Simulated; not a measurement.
`N=CB[SiH3]` + `COC` → `COCBC=N` + SiH₄  (formal exchange of groups at a B–Si bond)

Gas-phase electronic energies from the program, PBE0-D4/def2-TZVP geometries. CCSD(T)/CBS adds triple-zeta CCSD(T) − MP2 to the extrapolated MP2 energy (def2 sets, frozen cores). This one scheme is used for every species. DFT in def2-TZVPP. Each species was taken in one conformer, which may not be the lowest.

**Question.** Is it downhill or uphill in electronic energy at CCSD(T)/CBS, and by how much? (Estimate.)

**Answer.** Computed: Downhill: ΔE = -31.5 kJ/mol.

**Question.** What do these levels give: PBE0-D4, MP2/def2-TZVPP, CCSD/def2-TZVPP, HF/CBS(def2), MP2/CBS(def2), CCSD/CBS(def2)? (An estimate is asked.)

**Answer.** Computed: PBE0-D4 -26.1, MP2/def2-TZVPP -35.7, CCSD/def2-TZVPP -32.5, HF/CBS(def2) -34.7, MP2/CBS(def2) -34.7, CCSD/CBS(def2) -31.5 kJ/mol.

Largest T1 diagnostic among the species: 0.013.

Wall times of runs on species here: CCSD(T)/def2-TZVPP single point (4 runs), 1 s to 6.2 min each. They ran on 2 to 4 threads of various Arm Neoverse and Intel Xeon processors (where recorded). Some shared hosts; development build.
